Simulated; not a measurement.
Input:

Input:
```yaml
crystal:
  periodic: [false, false, false]
  atoms:
    - {symbol: O, position_ang: [-0.00000000, -0.00000000, -1.91661473]}
    - {symbol: B, position_ang: [-0.00000000, -0.00000000, -0.70071918]}
    - {symbol: B, position_ang: [0.00000000, 0.00000000, 0.93800571]}
    - {symbol: O, position_ang: [0.00000000, 0.00000000, 2.12915888]}
    - {symbol: H, position_ang: [-0.00000000, -0.00000000, -2.88678583]}
basis:
  gaussian:
    orbitals: aug-cc-pVTZ
hamiltonian:
  xc: hf
total_charge: 1
magnetization: {spin_polarized: true, initial_magnetization: 2}
```

Problem. Which total energy does the run end on?

Solution. -199.39126 Eh (HF/aug-cc-pVTZ). The basis has 207 functions.

This state (charge 1, triplet) is run at the relaxed geometry of the species with charge 1 and multiplicity 1, and is a spin state other than that species' own.
